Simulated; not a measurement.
Isolated molecules relaxed with PBE0-D4/def2-TZVP; ΔE leaves out vibrations. CBS: MP2 limit from def2 TZ/QZ plus the TZ coupled-cluster correction, frozen cores. Functionals use def2-TZVPP. One conformer a species, not always the lowest.

Reaction (ligand exchange at the Si–S bond): `NC([SiH3])S[SiH3]` + `N=C(O)F` → `O/C(F)=N/[SiH3]` + `NC([SiH3])S`

| level | ΔE (kJ/mol) |
| --- | --- |
| ωB97M-V | 7.5 |
| PBE | 17.4 |
| HF/def2-TZVPP | -5.9 |
| MP2/def2-TZVPP | 7.4 |
| SCS-MP2/def2-TZVPP | 3.7 |
| CCSD/def2-TZVPP | 4.7 |
| HF/CBS(def2) | -7.3 |
| CCSD/CBS(def2) | 6.6 |

(1) What does CCSD(T)/CBS give? (An estimate is asked.)

Largest T1 diagnostic among the species: 0.013.

## Answers

(1) The program gave: +9.8 kJ/mol. The listed levels differ from it by -2.3, 7.6, -15.7, -2.4, -6.1, -5.1, -17.1, -3.2 kJ/mol.

The D4 term adds +6.0 kJ/mol with B3LYP and +3.5 kJ/mol with PBE0; it sums over pairs of atoms, weighted by their polarisabilities, and B3LYP, whose exchange is more repulsive, gets the larger term. From PBE to PBE0 (25 % exact exchange), in def2-TZVPP and without D4, ΔE moves by −3.8 kJ/mol.

B3LYP here is the variant with VWN-RPA as its local correlation; programs differ in this.

CCSD(T)/CBS has its own doubt, a few kJ/mol and more with outer-core shells, so smaller differences from it don't rank the levels.

Wall-clock times of runs on species here (6 to 14 atoms): PBE0-D4/def2-TZVPP single point (4 runs), 1.2 to 4.5 s each on 2 to 4 threads, plus one NVIDIA H100 GPU for one of the runs; PBE0-D4/def2-TZVP vibrational analysis (2 runs), 36 s to 2.1 min each on 2 threads. They ran on various AMD EPYC and Arm Neoverse processors. The hosts and some GPUs were shared, and the program was a development build.
